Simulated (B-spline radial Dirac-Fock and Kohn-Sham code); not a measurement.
# Hs⁸⁷⁺: scattering cross sections and density moments

System: hassium as Hs⁸⁷⁺, configuration [Ar] 3d3 (predicted ground configuration).

The computed values come from an atomic code on a B-spline grid: Dirac-Fock densities.

```
Sum of ⟨r⟩                          : 1.580 bohr
Sum of ⟨r²⟩                         : 0.1766 bohr²
Sum of ⟨1/r⟩                        : 779.50 per bohr
Langevin diamagnetic susceptibility : -0.140 × 10⁻⁶ cm³/mol
Lamb shielding (α²/3)Σ⟨1/r⟩         : 13840 ppm
```

Coherent scattering is the Thomson cross section weighted by f₀², without anomalous dispersion; incoherent scattering is Klein-Nishina weighted by S. The Lamb formula is the non-relativistic shielding expression. Electron correlation is left out. A dash stands where the photon energy is too low for the impulse approximation behind that column.

```tsv
hν (keV)	coherent (b)	incoherent (b)	incoherent per electron (b)
1	293.3	–	–
2	292.9	–	–
5	290.4	–	–
20	252.0	–	–
30	213.5	–	–
50	143.6	–	–
100	64.23	5.144	0.245
200	23.93	5.977	0.285
```
